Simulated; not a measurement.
The numbers below are computed, except where a source is named.
Ac4+, 85 electrons, occupied as [Hg] 6p5. Code: a radial shooting solver on a logarithmic mesh with Libxc functionals. Model: scalar-relativistic Kohn-Sham, r2SCAN, spin-polarised, spherical densities, finite nucleus; open shells are filled with parallel spins first (spin-orbit coupling, left out, can overturn this in heavy ions); meta-GGA in the generalised Kohn-Sham scheme; Fermi nuclear charge, rms radius 5.6697 fm.

Radial electron density D(r) = 4 pi r^2 rho(r):

| r (bohr) | D(r) (e/bohr) | spin D(r) |
|---|---|---|
| 0.001015 | 18.95 | -0.0000290 |
| 0.001182 | 23.19 | -0.0000337 |
| 0.001365 | 27.95 | -0.0000379 |
| 0.001576 | 33.50 | -0.0000410 |
| 0.001835 | 40.30 | -0.0000418 |
| 0.002119 | 47.66 | -0.0000380 |
| 0.002448 | 55.91 | -0.0000265 |
| 0.002849 | 65.51 | 0 |
| 0.003291 | 75.29 | 0.0000472 |
| 0.003831 | 86.05 | 0.000134 |
| 0.004424 | 96.25 | 0.000272 |
| 0.00511 | 105.9 | 0.000490 |
| 0.005948 | 114.9 | 0.000852 |
| 0.00687 | 121.6 | 0.00138 |
| 0.007934 | 125.9 | 0.00215 |
| 0.009236 | 127.3 | 0.00334 |
| 0.01067 | 125.7 | 0.00492 |
| 0.01232 | 121.9 | 0.00706 |
| 0.01434 | 116.8 | 0.0100 |
| 0.01656 | 113.0 | 0.0134 |
| 0.01913 | 112.4 | 0.0173 |
| 0.02227 | 117.3 | 0.0214 |
| 0.02572 | 127.8 | 0.0245 |
| 0.0297 | 142.8 | 0.0259 |
| 0.03457 | 159.4 | 0.0243 |
| 0.03993 | 170.5 | 0.0191 |
| 0.04611 | 172.9 | 0.0112 |
| 0.05368 | 164.5 | 0.00235 |
| 0.062 | 150.6 | -0.00194 |
| 0.07218 | 138.5 | 0.00273 |
| 0.08336 | 137.5 | 0.0171 |
| 0.09627 | 147.8 | 0.0357 |
| 0.1121 | 161.9 | 0.0472 |
| 0.1294 | 164.6 | 0.0397 |
| 0.1495 | 149.8 | 0.0167 |
| 0.174 | 122.2 | -0.00203 |
| 0.201 | 102.0 | 0.0101 |
| 0.2321 | 99.46 | 0.0524 |
| 0.2702 | 110.8 | 0.0897 |
| 0.312 | 117.1 | 0.0763 |
| 0.3604 | 106.4 | 0.0233 |
| 0.4195 | 80.55 | -0.00341 |
| 0.4845 | 56.23 | 0.0567 |
| 0.5595 | 41.87 | 0.167 |
| 0.6514 | 36.39 | 0.219 |
| 0.7523 | 33.31 | 0.138 |
| 0.8688 | 27.80 | 0.00698 |
| 1.011 | 20.22 | -0.00791 |
| 1.168 | 14.12 | 0.188 |
| 1.36 | 10.13 | 0.522 |
| 1.57 | 7.895 | 0.759 |
| 1.814 | 5.989 | 0.784 |
| 2.111 | 3.905 | 0.601 |
| 2.438 | 2.149 | 0.357 |
| 2.816 | 0.9428 | 0.162 |
| 3.278 | 0.2977 | 0.0509 |
| 3.786 | 0.07396 | 0.0122 |
| 4.373 | 0.01326 | 0.00205 |
| 5.09 | 0.001449 | 0.000202 |
| 5.879 | 0.0001157 | 0.0000140 |

D(r) has 4 maxima, at r = 0.00916, 0.0443, 0.123, 0.310 bohr, and minima at 0.0182, 0.0782, 0.219 bohr, inside which lie 1.85, 10.85, 30.03 electrons.

Timing: the calculation behind this took 0.33 s on one thread (processor not recorded).
